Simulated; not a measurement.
Results of a calculation; reference values are marked as such.
All-electron atom: Sg I in [Rn] 5f14 6d4 7s2.

Level of theory: scalar-relativistic Kohn-Sham, PBE, spin-polarised, spherical densities, finite nucleus; open shells are filled with parallel spins first (spin-orbit coupling, left out, can overturn this in heavy ions); Fermi nuclear charge, rms radius 5.97 fm (estimated from 0.836 A^(1/3) + 0.57 fm); hard spherical wall at 10 bohr (a radial shooting solver on a logarithmic mesh with Libxc functionals).

Energy parts (hartree):
part                        energy
total                  -40454.4714
kinetic                 51249.3381
electron-nucleus      -105765.7344
Hartree                 14676.1856
exchange-correlation     -614.2607

Orbitals (lengths in bohr, moments of r in powers of bohr; <r^-3> diverges for s and p1/2):
orbital  occ.  eigenvalue (hartree)   <r^-3>       <r^4>
1s up       1             -6089.371        -   8.798e-08
1s down     1             -6089.371        -   8.798e-08
2s up       1             -1207.007        -  0.00001112
2s down     1             -1207.004        -  0.00001112
2p up       3             -940.8561    89220  0.00001216
2p down     3             -940.8537    89220  0.00001216
3s up       1             -318.1702        -   0.0003926
3s down     1             -318.1695        -   0.0003926
3p up       3             -246.4996    22920   0.0005380
3p down     3             -246.4988    22920   0.0005379
3d up       5             -197.6898     2179   0.0004271
3d down     5             -197.6881     2179   0.0004271
4s up       1             -87.75455        -    0.007439
4s down     1             -87.75251        -    0.007439
4p up       3             -64.49833     6482     0.01138
4p down     3             -64.49650     6482     0.01138
4d up       5             -45.89655    576.2     0.01387
4d down     5             -45.89433    576.2     0.01387
4f up       7             -27.83587    134.5     0.01323
4f down     7             -27.83382    134.5     0.01322
5s up       1             -21.25772        -      0.1138
5s down     1             -21.25264        -      0.1138
5p up       3             -13.66025     1761      0.2006
5p down     3             -13.65606     1760      0.2006
5d up       5              -7.09065    134.5      0.3663
5d down     5              -7.08668    134.5      0.3652
5f up       7              -1.08489    19.65       1.500
5f down     7              -1.07123    19.84       1.424
6s up       1              -3.32636        -       2.451
6s down     1              -3.29913        -       2.393
6p up       3              -1.49519    288.0       6.833
6p down     3              -1.43916    296.7       6.594
6d up       4              -0.16021    8.880       80.33
6d down     0              -0.08457    8.483       115.8
6f up       0               0.16690  0.02980        2066
6f down     0               0.18012  0.01995        2187
7s up       1              -0.27333        -       149.6
7s down     1              -0.20734        -       190.4
7p up       0              -0.04676    18.47       712.9
7p down     0              -0.01491    13.57       887.9
7d up       0               0.10349    1.328        1955
7d down     0               0.12031    1.623        2043

The highest occupied level is 6d up at -4.360 eV. Spin moment in Bohr magnetons: 4. The density falls to 0.001 e/bohr^3 at r = 4.79 bohr. Summed over all electrons, <r^2> = 85.07 bohr^2, which gives a Langevin (diamagnetic) susceptibility term of -67.4 x 10^-6 cm^3/mol. The pressure on the wall is 0.00965 GPa. The electron density at the nucleus is 2.341e+07 e/bohr^3 (large components only). The spin density at the nucleus is -0.27 e/bohr^3 (1s 0.02, 2s -4.61, 3s 1.79, 4s 2.66, 5s 1.18, 6s -94.54, 7s 93.22).

The calculation behind this took 0.42 s of wall time on one thread (processor not recorded).
